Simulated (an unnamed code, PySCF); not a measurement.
This PySCF input computes a r2SCAN/def2-TZVPD energy:

```python
from pyscf import gto, scf, dft

mol = gto.M(
    atom='''
    F     0.09702274   -0.21372001   -0.65924507
    F     1.90222738   -0.51284677    0.82747112
    H     1.11828981   -0.37846213    0.19861246
    F    -2.00182361    0.73223562   -0.15073984
    H    -1.09512840    0.32744259   -0.35598838
    ''',
    basis='def2-tzvpd',
    charge=-1,
    spin=0,
    verbose=4,
)

mf = dft.RKS(mol, xc='r2scan').density_fit(auxbasis='def2-universal-jkfit')
mf.grids.level = 4
mf.conv_tol = 1e-9
mf.max_cycle = 100
mf.max_memory = 1500
mf.kernel()
if not mf.converged:
    mf = mf.newton()
    mf.kernel(mf.make_rdm1())
mf.analyze()
```

**Question.** Write an input for the same energy in the unnamed code and say what it gives.

**Answer.** 
Unnamed-code input:
```yaml
crystal:
  periodic: [false, false, false]
  atoms:
    - {symbol: F, position_ang: [0.09702274, -0.21372001, -0.65924507]}
    - {symbol: F, position_ang: [1.90222738, -0.51284677, 0.82747112]}
    - {symbol: H, position_ang: [1.11828981, -0.37846213, 0.19861246]}
    - {symbol: F, position_ang: [-2.00182361, 0.73223562, -0.15073984]}
    - {symbol: H, position_ang: [-1.09512840, 0.32744259, -0.35598838]}
basis:
  gaussian:
    orbitals: def2-TZVPD
hamiltonian:
  xc: {name: r2SCAN}
total_charge: -1
output: {forces: true}
```
It gives -300.86799 Eh, and PySCF -300.86805 Eh, a difference of 0.06 mEh, from the treatment of integrals and grids.

It need not be the lowest isomer of its formula.
